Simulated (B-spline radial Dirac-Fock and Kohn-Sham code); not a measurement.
Run log: Ac²⁺

ΔSCF core binding energies without Breit or QED terms, calculated with a radial B-spline solver. Keys: rel is the Hamiltonian (dirac, or spin-free x2c and nr, where L3 and M5 stand for the whole 2p and 3d shells), method is hf or an exchange,correlation pair (spin-unpolarised, also for the hole states), nuc the nuclear model, radius_factor scales its radius, rmax is the box in bohr, h the logarithmic mesh step, order the B-spline order, points the quadrature points per cell, c_factor scales the speed of light, and damp, ndamp, maxit and tol steer the iteration. The run stops when the commutator error falls below 10·tol·max(1, Z/10), or the numerical noise floor, and the energy has settled to about 1e-8 Ha; the virial ratio is −V/T.

Input (task.json):

```json
{"items": [{"Z": 89, "q": 2, "cfg": [[1, 0, 2], [2, 0, 2], [2, 1, 6], [3, 0, 2], [3, 1, 6], [3, 2, 10], [4, 0, 2], [4, 1, 6], [4, 2, 10], [4, 3, 14], [5, 0, 2], [5, 1, 6], [5, 2, 10], [6, 0, 2], [6, 1, 6], [7, 0, 1]], "A": 227, "rrms": 5.6697, "do": "settings", "holes": ["K", "L3", "M5"],
  "settings": [{"rel": "dirac", "method": "hf", "nuc": "sphere", "radius_factor": 1.0, "rmax": 45.0, "h": 0.12, "order": 8, "points": 10, "c_factor": 1.0, "maxit": 60, "damp": 0.2, "ndamp": 3, "tol": 1e-08}]}]}
```

Command: `python xray2_run.py task.json out`

Ground-state iterations:

```
iter   energy (Ha)        error
   1   -25758.63013700  1.29e+00
   2   -25761.51676669  5.75e-02
   3   -25761.68060716  6.31e-03
   4   -25761.68233251  1.10e-03
   5   -25761.68252595  4.23e-04
   6   -25761.68253946  1.27e-04
   7   -25761.68254120  2.04e-05
   8   -25761.68254127  8.13e-07
```

The ground state converged in 8 iterations, with total energy -25761.68254 Ha, virial ratio 1.83176 and highest orbital energy -16.68 eV. ΔSCF binding energies: K (1s) 107429.2 eV, L3 (2p3/2) 15944.7 eV, M5 (3d5/2) 3248.4 eV.
